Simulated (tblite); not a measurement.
Input of a run (GFN2-xTB geometry optimisation, gas phase (tblite 0.8.0)), started from a force field or distance geometry:
```
{"job": {"kind": "relax", "xc": "GFN2-xTB", "basis": "xTB"}, "charge": 0, "multiplicity": 1}
Si     3.631700     1.056800    -0.824500
C      1.970000     0.199400    -0.880300
C      1.658500    -0.592700     0.157700
Si     0.086600    -1.508700     0.282800
N     -1.377800    -0.509500     0.178800
C     -2.565300    -0.849500     0.730600
C     -3.475600     0.123200     0.461900
C     -2.865500     1.111900    -0.280200
C     -1.553500     0.657300    -0.436600
H      4.587800     0.166200    -0.174500
H      3.422600     2.313600    -0.127200
H      4.129200     1.284000    -2.190100
H      1.284400     0.322500    -1.699600
H      2.403300    -0.663400     0.960700
H     -0.045400    -2.584500    -0.696900
H      0.079600    -2.104100     1.660700
H     -2.739400    -1.747400     1.306200
H     -4.509100     0.076700     0.807600
H     -3.310600     2.027100    -0.664700
H     -0.816600     1.231800    -0.984900
```

Output (eV, eV/Å):
```
step      E/eV     max force
  0    -674.75141    3.002
  1    -674.91012    1.070
  2    -674.94966    0.477
  3    -674.97169    0.354
  4    -674.99011    0.354
  5    -675.00793    0.294
  6    -675.01714    0.203
  7    -675.02513    0.203
  8    -675.03197    0.224
  9    -675.03747    0.167
 10    -675.04090    0.178
 11    -675.04322    0.160
 12    -675.04592    0.159
 13    -675.04885    0.129
 14    -675.05123    0.101
 15    -675.05316    0.097
 16    -675.05495    0.131
 17    -675.05655    0.115
 18    -675.05770    0.076
 19    -675.05842    0.079
 20    -675.05903    0.081
 21    -675.05979    0.083
 22    -675.06071    0.095
 23    -675.06169    0.085
 24    -675.06265    0.091
 25    -675.06355    0.074
 26    -675.06439    0.067
 27    -675.06516    0.069
 28    -675.06588    0.083
 29    -675.06660    0.094
 30    -675.06730    0.072
 31    -675.06801    0.073
 32    -675.06872    0.084
 33    -675.06934    0.069
 34    -675.06984    0.064
 35    -675.07033    0.049
 36    -675.07094    0.093
 37    -675.07177    0.123
 38    -675.07275    0.114
 39    -675.07363    0.069
 40    -675.07434    0.057
 41    -675.07502    0.080
 42    -675.07575    0.095
 43    -675.07646    0.080
 44    -675.07700    0.048
 45    -675.07734    0.039
 46    -675.07762    0.043
 47    -675.07794    0.051
 48    -675.07830    0.052
 49    -675.07865    0.042
 50    -675.07896    0.045
 51    -675.07926    0.052
 52    -675.07959    0.049
 53    -675.07993    0.038
 54    -675.08026    0.048
 55    -675.08060    0.046
 56    -675.08096    0.049
 57    -675.08131    0.044
 58    -675.08166    0.046
 59    -675.08211    0.051
 60    -675.08277    0.067
 61    -675.08369    0.086
 62    -675.08466    0.075
 63    -675.08554    0.080
 64    -675.08655    0.078
 65    -675.08793    0.102
 66    -675.08943    0.147
 67    -675.09020    0.144
 68    -675.09208    0.086
 69    -675.09288    0.071
 70    -675.09333    0.053
 71    -675.09391    0.066
 72    -675.09469    0.069
 73    -675.09552    0.053
 74    -675.09611    0.038
 75    -675.09654    0.039
 76    -675.09693    0.045
 77    -675.09692    0.114
 78    -675.09739    0.054
 79    -675.09767    0.052
 80    -675.09792    0.024
 81    -675.09824    0.040
 82    -675.09844    0.036
 83    -675.09863    0.025
 84    -675.09873    0.021
 85    -675.09879    0.018
 86    -675.09886    0.018
 87    -675.09893    0.020
 88    -675.09899    0.023
 89    -675.09905    0.018
 90    -675.09910    0.019
 91    -675.09918    0.022
 92    -675.09928    0.035
 93    -675.09943    0.045
 94    -675.09963    0.043
 95    -675.09985    0.031
 96    -675.10003    0.025
 97    -675.10013    0.024
 98    -675.10021    0.026
 99    -675.10029    0.024
100    -675.10041    0.024
101    -675.10055    0.035
102    -675.10072    0.042
103    -675.10089    0.039
104    -675.10100    0.032
105    -675.10108    0.019
106    -675.10116    0.032
107    -675.10126    0.041
108    -675.10138    0.037
109    -675.10152    0.032
110    -675.10165    0.031
111    -675.10177    0.029
112    -675.10191    0.031
113    -675.10212    0.045
114    -675.10241    0.048
115    -675.10259    0.049
116    -675.10289    0.033
117    -675.10308    0.037
118    -675.10344    0.045
119    -675.10404    0.066
120    -675.10493    0.078
121    -675.10592    0.088
122    -675.10646    0.094
123    -675.10722    0.135
124    -675.10791    0.075
125    -675.10841    0.047
126    -675.10965    0.073
127    -675.11015    0.069
128    -675.11063    0.048
129    -675.11088    0.066
130    -675.11108    0.044
131    -675.11121    0.048
132    -675.11142    0.039
133    -675.11160    0.056
134    -675.11196    0.054
135    -675.11230    0.048
136    -675.11259    0.033
137    -675.11280    0.041
138    -675.11302    0.059
139    -675.11318    0.051
140    -675.11347    0.039
141    -675.11375    0.032
142    -675.11399    0.038
143    -675.11425    0.048
144    -675.11446    0.028
145    -675.11461    0.023
146    -675.11472    0.025
147    -675.11481    0.024
148    -675.11492    0.020
149    -675.11504    0.024
150    -675.11516    0.033
151    -675.11530    0.031
152    -675.11542    0.025
153    -675.11551    0.026
154    -675.11558    0.026
155    -675.11564    0.023
156    -675.11571    0.022
157    -675.11577    0.017
158    -675.11581    0.012
159    -675.11584    0.012
160    -675.11587    0.012
161    -675.11589    0.012
162    -675.11592    0.014
163    -675.11597    0.019
164    -675.11603    0.021
165    -675.11608    0.017
166    -675.11614    0.018
167    -675.11619    0.020
168    -675.11627    0.021
169    -675.11640    0.027
170    -675.11658    0.037
171    -675.11682    0.040
172    -675.11710    0.037
173    -675.11740    0.038
174    -675.11582    0.180
175    -675.11781    0.042
176    -675.11804    0.038
177    -675.11706    0.205
178    -675.11885    0.036
179    -675.11916    0.042
180    -675.11826    0.189
181    -675.11973    0.039
182    -675.12000    0.035
183    -675.12010    0.133
184    -675.12075    0.039
185    -675.12102    0.039
186    -675.12190    0.080
187    -675.12250    0.043
188    -675.12316    0.045
189    -675.12378    0.103
190    -675.12464    0.053
191    -675.12516    0.077
192    -675.12274    0.241
193    -675.12660    0.093
194    -675.12730    0.084
195    -675.12526    0.291
196    -675.12891    0.044
197    -675.12945    0.037
198    -675.12950    0.168
199    -675.13070    0.048
200    -675.13113    0.045
201    -675.13188    0.095
202    -675.13243    0.034
203    -675.13266    0.033
204    -675.13312    0.051
205    -675.13332    0.037
206    -675.13345    0.028
207    -675.13356    0.018
208    -675.13362    0.021
209    -675.13366    0.014
210    -675.13370    0.010
211    -675.13373    0.011
212    -675.13375    0.009
```

Q: Summarise the run.

A: The energy falls by 36.9 kJ/mol over 212 L-BFGS steps, the largest force on an atom goes from 3.00 to 0.009 eV/Å, and the atoms move by 0.918 Å rms after alignment. The bond that changes most is C3–Si4 (alkene CH carbon to SiH2 silicon), which lengthens by 0.056 Å. Bonds longer at the end by more than 0.005 Å: 8 of 20; shorter: 10. Among the angles that change most is C8–C9–H20, from 121.5° to 130.3°. Among the dihedrals that turn most is C2–C3–Si4–H15, from 68° to -5°. The energy rose by more than 1e-5 eV at steps 174, 177, 180, 192 and 195. The first step brought 42 % of the lowering.

Q: What are the final bond lengths?

A: Si1–C2 1.884 Å, C2=C3 1.332 Å, C3–Si4 1.880 Å, Si4–N5 1.752 Å, N5–C6 1.369 Å, C6–C7 1.361 Å, C7–C8 1.416 Å, C8–C9 1.361 Å, N5–C9 1.370 Å, Si1–H10 1.464 Å, Si1–H11 1.466 Å, Si1–H12 1.465 Å, C2–H13 1.085 Å, C3–H14 1.085 Å, Si4–H15 1.468 Å, Si4–H16 1.466 Å, C6–H17 1.072 Å, C7–H18 1.073 Å, C8–H19 1.073 Å, C9–H20 1.073 Å. Numbering counts from 1 in the input's order; the species is `[SiH3]/C=C/[SiH2]n1cccc1`.

Hardware: Intel Xeon at 2.70 GHz, one thread, on a shared host. Cost: 2.9 s of wall time.

Its GFN2-xTB frequencies are all real (lowest 22 cm⁻¹). The numbers are those of one conformer. 2 starts were optimised and ended at 0.00 and 0.45 kcal/mol (GFN2-xTB); the lowest of these is shown.

These are computed values.
